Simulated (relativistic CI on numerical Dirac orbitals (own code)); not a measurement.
## Energy levels of Fl CIX

Method of calculation: Dirac-Coulomb-Breit CI, orbitals from a KLI potential per configuration, model QED, unscaled Slater integrals (own radial code, finite nucleus).

CI space (outside the closed core 1s2): 2s2.2p2, 2s.2p3, 2p4, 2s2.2p.3s, 2s2.2p.3p, 2s2.2p.3d, 2p3.3s, 2s.2p2.3s, 2p3.3p, 2p3.3d, 2s2.2p.4s, 2s.2p2.3p, 2s2.2p.4p, 2s2.3s2, 2s2.2p.4d, 2s2.2p.4f, 2s.2p2.3d, 2s2.3s.3p, 2s2.3s.3d, 2s2.2p.5s, 2s2.3p2, 2s2.2p.5p, 2s2.2p.5d, 2s2.2p.5f, 2s2.2p.5g, 2s2.3p.3d, 2s2.3d2, 2s.2p.3s2, 2s.2p2.4s, 2s.2p.3s.3p, 2s.2p2.4p, 2s.2p2.4d, 2s.2p2.4f, 2s.2p.3s.3d, 2s.2p.3p2, 2s.2p.3p.3d. Levels of other configurations are missing.

The lowest level is 2s2.2p2 3P_0, with 67 % of that term; Hund's rules for 2s2.2p2 give 3P with J = 0, in agreement.

| No. | Configuration | Term | J | E (eV) | % | Next component (%) | Landé g |
| --- | --- | --- | --- | --- | --- | --- | --- |
| 1 | 2s2.2p2 | 3P | 0 | 0.0 | 67 | 33 1S |  |
| 2 | 2s2.2p2 | 3P | 1 | 12433.4 | 100 |  | 1.425 |
| 3 | 2s2.2p2 | 1D | 2 | 12440.8 | 66 | 34 3P | 1.062 |
| 4 | 2s.2p3 | 3P° | 2 | 12971.8 | 50 | 23 5S° | 1.401 |
| 5 | 2s.2p3 | 1P° | 1 | 13145.1 | 33 | 28 3D° | 1.086 |
| 6 | 2s2.2p2 | 3P | 2 | 25026.6 | 66 | 33 1D | 1.242 |
| 7 | 2s2.2p2 | 1S | 0 | 25151.7 | 66 | 33 3P |  |
| 8 | 2s.2p3 | 5S° | 2 | 25398.2 | 52 | 45 3D° | 1.497 |
| 9 | 2s.2p3 | 3D° | 3 | 25430.9 | 100 |  | 1.224 |
| 10 | 2s.2p3 | 3P° | 0 | 25602.0 | 100 |  |  |
| 11 | 2s.2p3 | 1D° | 2 | 25633.1 | 74 | 22 3D° | 0.979 |
| 12 | 2s.2p3 | 3S° | 1 | 25637.7 | 45 | 37 3D° | 1.253 |
| 13 | 2s.2p3 | 3P° | 1 | 25640.1 | 54 | 28 1P° | 1.204 |
| 14 | 2p4 | 3P | 2 | 26207.4 | 66 | 33 1D | 1.244 |
| 15 | 2p4 | 1S | 0 | 26334.1 | 66 | 33 3P |  |
| 16 | 2s2.2p.3s | 3P° | 0 | 32224.8 | 100 |  |  |
| 17 | 2s2.2p.3s | 3P° | 1 | 32225.6 | 67 | 33 1P° | 1.229 |
| 18 | 2s2.2p.3p | 3D | 1 | 32359.1 | 74 | 22 1P | 0.561 |
| 19 | 2s2.2p.3p | 3P | 0 | 32492.5 | 65 | 32 1S |  |
| 20 | 2s.2p2.3s | 5P | 1 | 32736.3 | 38 | 33 3S | 1.904 |
| 21 | 2s.2p2.3s | 3P | 0 | 32838.2 | 65 | 32 1S |  |
| 22 | 2s.2p2.3p | 3P° | 1 | 32897.4 | 33 | 19 5D° | 1.236 |
| 23 | 2s.2p2.3p | 3P° | 0 | 32908.9 | 55 | 38 5D° |  |
| 24 | 2s2.2p.3p | 3D | 2 | 36087.2 | 50 | 33 1D | 1.099 |
| 25 | 2s2.2p.3p | 3P | 1 | 36091.4 | 50 | 30 3S | 1.488 |
| 26 | 2s2.2p.3d | 3F° | 2 | 36191.1 | 75 | 20 1D° | 0.698 |
| 27 | 2s2.2p.3d | 3D° | 1 | 36216.9 | 50 | 33 1P° | 0.821 |
| 28 | 2s.2p2.3p | 3P° | 2 | 36602.1 | 38 | 17 5P° | 1.437 |
| 29 | 2s.2p2.3p | 3D° | 1 | 36620.5 | 28 | 27 3P° | 1.149 |
| 30 | 2s.2p2.3d | 3D | 2 | 36709.2 | 30 | 18 3F | 1.039 |
| 31 | 2s.2p2.3d | 3D | 1 | 36709.7 | 49 | 32 5F | 0.482 |
| 32 | 2s2.2p.3d | 3F° | 3 | 36931.3 | 45 | 33 1F° | 1.056 |
| 33 | 2s2.2p.3d | 3P° | 2 | 36931.3 | 48 | 35 3D° | 1.272 |
| 34 | 2s.2p2.3d | 3D | 3 | 37431.6 | 40 | 15 5D | 1.281 |
| 35 | 2s.2p2.3d | 3D | 2 | 37456.5 | 27 | 24 3F | 1.043 |
| 36 | 2s.2p3 | 3P° | 2 | 38133.3 | 50 | 22 5S° | 1.390 |
| 37 | 2s.2p3 | 1P° | 1 | 38306.4 | 34 | 27 3D° | 1.094 |
| 38 | 2p4 | 3P | 1 | 38749.5 | 100 |  | 1.425 |
| 39 | 2p4 | 1D | 2 | 38756.9 | 67 | 33 3P | 1.060 |
| 40 | 2s2.2p.4s | 3P° | 1 | 42962.6 | 67 | 33 1P° | 1.243 |
| 41 | 2s2.2p.4s | 3P° | 0 | 42963.1 | 100 |  |  |
| 42 | 2s2.2p.4p | 3D | 1 | 43016.0 | 74 | 22 1P | 0.575 |
| 43 | 2s2.2p.4p | 3P | 0 | 43063.8 | 67 | 33 1S |  |
| 44 | 2s.2p2.4s | 5P | 1 | 43468.4 | 38 | 33 3S | 1.918 |
| 45 | 2s.2p2.4s | 3P | 0 | 43500.7 | 67 | 33 1S |  |
| 46 | 2s.2p2.4p | 3P° | 1 | 43531.0 | 33 | 19 5D° | 1.250 |
| 47 | 2s.2p2.4p | 3P° | 0 | 43535.5 | 55 | 38 5D° |  |
| 48 | 2s2.2p.4p | 3D | 2 | 44539.6 | 50 | 33 1D | 1.112 |
| 49 | 2s2.2p.4p | 3P | 1 | 44542.0 | 50 | 30 3S | 1.510 |
| 50 | 2s2.2p.4d | 3F° | 2 | 44581.0 | 75 | 20 1D° | 0.711 |
| 51 | 2s2.2p.4d | 3D° | 1 | 44592.1 | 50 | 33 1P° | 0.843 |
| 52 | 2s2.2p.3s | 3P° | 2 | 44868.4 | 95 | 2 2s2.2p.4d 3P° | 1.413 |
| 53 | 2s2.2p.3s | 1P° | 1 | 44888.3 | 66 | 33 3P° | 1.067 |
| 54 | 2s2.2p.4d | 3F° | 3 | 44898.1 | 44 | 33 1F° | 1.069 |
| 55 | 2s2.2p.4d | 3P° | 2 | 44898.5 | 46 | 34 3D° | 1.295 |
| 56 | 2s2.2p.4f | 3G | 3 | 44914.3 | 73 | 19 1F | 0.782 |
| 57 | 2s2.2p.4f | 3F | 2 | 44915.4 | 44 | 33 1D | 0.890 |
| 58 | 2s.2p2.4p | 3P° | 2 | 45047.9 | 38 | 17 5P° | 1.450 |
| 59 | 2s2.2p.3p | 3D | 2 | 45051.3 | 47 | 32 1D | 1.088 |
| 60 | 2s.2p2.4p | 3D° | 1 | 45052.9 | 28 | 27 3P° | 1.172 |
| 61 | 2s2.2p.3p | 3P | 1 | 45053.1 | 48 | 28 3S | 1.400 |
| 62 | 2s2.2p.4f | 3G | 4 | 45055.5 | 42 | 33 1G | 1.047 |
| 63 | 2s2.2p.4f | 3D | 3 | 45056.0 | 54 | 30 3F | 1.199 |
| 64 | 2s.2p2.4d | 3D | 1 | 45090.3 | 49 | 32 5F | 0.505 |
| 65 | 2s.2p2.4d | 3D | 2 | 45090.4 | 30 | 18 3F | 1.052 |
| 66 | 2s.2p2.3s | 5P | 2 | 45180.0 | 83 | 8 3P | 1.660 |
| 67 | 2s.2p2.3s | 3D | 3 | 45208.1 | 66 | 34 5P | 1.342 |
| 68 | 2s.2p2.3s | 3P | 1 | 45246.6 | 58 | 23 5P | 1.495 |
| 69 | 2s.2p2.3s | 3D | 2 | 45274.7 | 40 | 38 3P | 1.133 |
| 70 | 2s.2p2.3p | 5P° | 1 | 45328.6 | 39 | 30 5D° | 1.797 |

Energies count from the lowest computed level; ° marks odd parity.

The mean weight of the leading LS term, summed over parents, in these 70 levels is 57 %, and that of the leading jj configuration (from the same eigenvectors) 99 %, so jj coupling describes them better and the LS labels are nominal.

At this charge energies of transitions that change n are usually good to better than 1 %, and those within a shell (Δn = 0) to a few per cent.

LS names give the leading component of a level, which can be under half, so a name can repeat, a term be missing and a line seem to break the LS rules.

Run time: the run behind this took 3.3 s of wall time on one thread (processor not recorded).
